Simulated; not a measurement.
Isomers of C₃H₆Si, relaxed with PBE0-D4/def2-TZVP; electronic energies, one conformer each and not always the lowest. Functionals use def2-TZVPP; CBS adds triple-zeta CCSD(T) − MP2 to the MP2 limit of def2-TZVPP and def2-QZVPP.

(1) Order them by energy at frozen-core CCSD(T)/CBS, lowest first. (Best estimate.)
A. `C#CC[SiH3]`
B. `C[SiH]1C=C1`
C. `C=C1C[SiH2]1`
D. `CC#C[SiH3]`
E. `[SiH3]C1C=C1`
F. `C=C=C[SiH3]`
G. `C1=C[SiH2]C1`

(2) How do PBE-D4, HF/CBS(def2), PBE0-D4, MP2/CBS(def2) place them (kcal/mol, against `C1=C[SiH2]C1`)? (Best estimate.)

Answers

(1) G (0.0 kcal/mol), D (6.4 kcal/mol), B (10.1 kcal/mol), F (14.4 kcal/mol), A (17.0 kcal/mol), C (23.1 kcal/mol), E (41.3 kcal/mol).

(2) The program gave:
```json
{"isomer": "`C#CC[SiH3]`", "PBE-D4": "19.8", "HF/CBS(def2)": "12.8", "PBE0-D4": "21.3", "MP2/CBS(def2)": "16.4"}
{"isomer": "`C=C=C[SiH3]`", "PBE-D4": "12.5", "HF/CBS(def2)": "9.6", "PBE0-D4": "15.3", "MP2/CBS(def2)": "16.7"}
{"isomer": "`C[SiH]1C=C1`", "PBE-D4": "9.3", "HF/CBS(def2)": "11.0", "PBE0-D4": "10.1", "MP2/CBS(def2)": "9.7"}
{"isomer": "`C=C1C[SiH2]1`", "PBE-D4": "19.6", "HF/CBS(def2)": "25.5", "PBE0-D4": "22.0", "MP2/CBS(def2)": "23.7"}
{"isomer": "`[SiH3]C1C=C1`", "PBE-D4": "39.9", "HF/CBS(def2)": "41.2", "PBE0-D4": "41.4", "MP2/CBS(def2)": "41.1"}
{"isomer": "`CC#C[SiH3]`", "PBE-D4": "9.1", "HF/CBS(def2)": "0.4", "PBE0-D4": "10.6", "MP2/CBS(def2)": "5.6"}
```

Wall-clock times of runs on species here (10 atoms): PBE-D4/def2-TZVPP single point (7 runs), 2.1 to 3.3 s each; MP2/def2-QZVPP single point (7 runs), 16 to 31 s each; PBE0-D4/def2-TZVP relaxation (7 runs), 17 to 33 s each; PBE0-D4/def2-TZVP vibrational analysis (7 runs), 1.9 to 2.7 min each. They ran on 2 threads of various AMD EPYC and Arm Neoverse processors. The hosts were shared, and the program was a development build.
